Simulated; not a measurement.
All-electron atom: the thorium ion Th2+ in [Rn] 5f1 6d1. All-electron calculation, Dirac Kohn-Sham, LDA (Slater exchange, Perdew-Wang correlation), spin-unpolarised, spherical densities, point nucleus; open shells fill j = l - 1/2 first. Program: a radial shooting solver on a logarithmic mesh with Libxc functionals.

Radial electron density D(r) = 4 pi r^2 rho(r):

r (bohr)  D(r) (e/bohr)
0.002247          55.79
0.002616          65.62
0.00307           76.94
0.003574          88.34
0.004161          99.96
0.004883          111.8
0.005684          121.9
0.006617          130.2
0.007765          135.9
0.00904           138.0
0.01052           136.7
0.01235           132.3
0.01438           126.8
0.01674           122.3
0.01964           121.5
0.02287           126.4
0.02662           137.3
0.03124           152.8
0.03637           166.3
0.04234           173.1
0.04968           169.2
0.05784           156.9
0.06733           143.9
0.07902           139.5
0.09199           148.1
0.1071            161.9
0.1257            166.6
0.1463            152.0
0.1703            125.1
0.1999            103.9
0.2327            103.4
0.2709            114.7
0.3179            117.8
0.3701            101.3
0.4308            73.92
0.5056            50.46
0.5886            40.11
0.6852            36.27
0.8041            31.33
0.9361            24.08
1.09              17.05
1.279             12.18
1.489             9.580
1.733             7.585
2.034             5.403
2.368             3.413
2.756             1.870
3.235            0.8643
3.766            0.3724
4.384            0.1460
5.144           0.04788
5.989           0.01383
6.972          0.003110
8.182         0.0004587

D(r) has 4 maxima, at r = 0.00919, 0.0434, 0.121, 0.303 bohr, and minima at 0.0186, 0.0765, 0.217 bohr, inside which lie 2.05, 10.90, 30.20 electrons.

Time and hardware: the calculation behind this took 0.25 s on one thread (processor not recorded).
